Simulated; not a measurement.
Reactions of `O=C=N[SiH](F)Cl`.

Program: an electronic-structure code. Geometries: PBE0-D4/def2-TZVP. ΔE: electronic, gas phase. CCSD(T)/CBS adds triple-zeta CCSD(T) − MP2 to the extrapolated MP2 energy (def2 sets, frozen cores). This one scheme is used for every species, atoms too. DFT in def2-TZVPP. No spin–orbit coupling; open shells (•) take unrestricted orbitals. Spin–orbit coupling would lower the free atoms: a little for F. Elements past krypton have def2 core potentials. For Ge, Sn outer-core shells are correlated without core-valence functions, so the limit isn't a true one: a few kJ/mol of doubt a bond, and 10 to 20 or more in all where bonds break to atoms. Scalar relativity is left out up to krypton. One conformer a species, not always the lowest.

```csv
reaction,CCSD(T)/CBS(def2) (kJ/mol)
`O=C=N[SiH](F)Cl` → F• + `O=C=N[SiH]Cl`•,?
`O=C=N[SiH](F)Cl` + `[SiH3][S][GeH3]` → `F[SiH](Cl)[S][GeH3]` + `O=C=N[SiH3]`,7
`O=C=N[SiH](F)Cl` + `O[SiH2][AlH][F]` → `O[SiH2][SiH](F)Cl` + `O=C=[N][AlH][F]`,-42
`O=C=N[SiH](F)Cl` + `[F][SnH]([F])[O][SiH3]` → `F[SiH](Cl)O[SiH3]` + `O=C=[N][SnH]([F])[F]`,-35
`O=C=N[SiH](F)Cl` + H₂ → `F[SiH2]Cl` + `N=C=O`,85
`O=C=N[SiH](F)Cl` + `FB[SiH2][SiH3]` → `F[SiH](Cl)[SiH2][SiH3]` + `O=C=NBF`,-34
`O=C=N[SiH](F)Cl` + `CC(O)(O)F` → `C[Si](F)(Cl)N=C=O` + `OC(O)F`,?
`O=C=N[SiH](F)Cl` + `[NH2][GeH3]` → `F[SiH](Cl)[NH][GeH3]` + `N=C=O`,13
`O=C=N[SiH](F)Cl` + `[CH3][Zn][F]` → `C[SiH](F)N=C=O` + `[F][Zn][Cl]`,-37
`O=C=N[SiH](F)Cl` + `ClC1=CCB1` → `O=C=N[Si](F)(Cl)Cl` + `B1C=CC1`,?
```

Question: Fill in the missing values. (Estimate.)

Answer: The calculation gave: `O=C=N[SiH](F)Cl` → F• + `O=C=N[SiH]Cl`•: +674.4 kJ/mol; `O=C=N[SiH](F)Cl` + `CC(O)(O)F` → `C[Si](F)(Cl)N=C=O` + `OC(O)F`: -28.3 kJ/mol; `O=C=N[SiH](F)Cl` + `ClC1=CCB1` → `O=C=N[Si](F)(Cl)Cl` + `B1C=CC1`: -149.2 kJ/mol.

Largest T1 diagnostic: 0.018, for `N=C=O`.

Wall-clock times of runs on species here (2 to 11 atoms): PBE0-D4/def2-TZVPP single point (28 runs), 0.05 to 13 s each on 2 to 4 threads, plus one NVIDIA H100 GPU for one of the runs; CCSD(T)/def2-TZVPP single point (26 runs), 0.1 s to 6.2 min each on 2 to 4 threads, plus one NVIDIA H100 GPU for 4 of the runs. They ran on various AMD EPYC, Arm Neoverse and Intel Xeon processors (where recorded). Some hosts and some GPUs were shared, so the times are rough. The program was a development build.
